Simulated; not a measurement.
Effect of the nuclear size on neutral fermium, [Rn] 5f12 7s2. Calculated with a radial shooting solver on a logarithmic mesh with Libxc functionals: Dirac Kohn-Sham, BLYP, spin-unpolarised, spherical densities, finite nucleus; open shells fill j = l - 1/2 first; Fermi nuclear charge, rms radius 5.89 fm. The rms radius is varied about that value; shifts are against it.

rms radius (fm)  total energy shift (eV)  density at nucleus (e/bohr^3)  1s1/2 shift (meV)  2s1/2 shift (meV)  6s1/2 shift (meV)  6p1/2 shift (meV)  7s1/2 shift (meV)  5f7/2 shift (meV)  7p1/2 (empty) shift (meV)
4.9024                              -249                      1.382e+07             -93800             -17300              -58.6             -0.571              -2.50               8.11                       1.42
5.6027                             -73.1                       1.26e+07             -27500              -5070              -17.2             -0.173             -0.732               2.38                      0.417
5.8852                                 0                      1.218e+07              0.000              0.000              0.000              0.000              0.000              0.000                      0.000
6.0853                              52.5                       1.19e+07              19800               3640               12.3              0.126              0.525              -1.71                     -0.299
7.1858                               350                       1.06e+07             132000              24300               82.2              0.882               3.50              -11.4                      -1.99

Slopes of the eigenvalues against <r^2> in GHz/fm^2, as finite differences over the two radii next to the reference (eigenvalue slopes, not the field-shift constants of lines): 1s1/2 2030000, 2s1/2 373000, 6s1/2 1260, 6p1/2 12.8, 7s1/2 53.8, 5f7/2 -175, 7p1/2 (empty) -30.7.

Cost: 5 timed runs behind this took 0.23 to 0.25 s of wall time each (median 0.24 s), on one thread (processor not recorded).
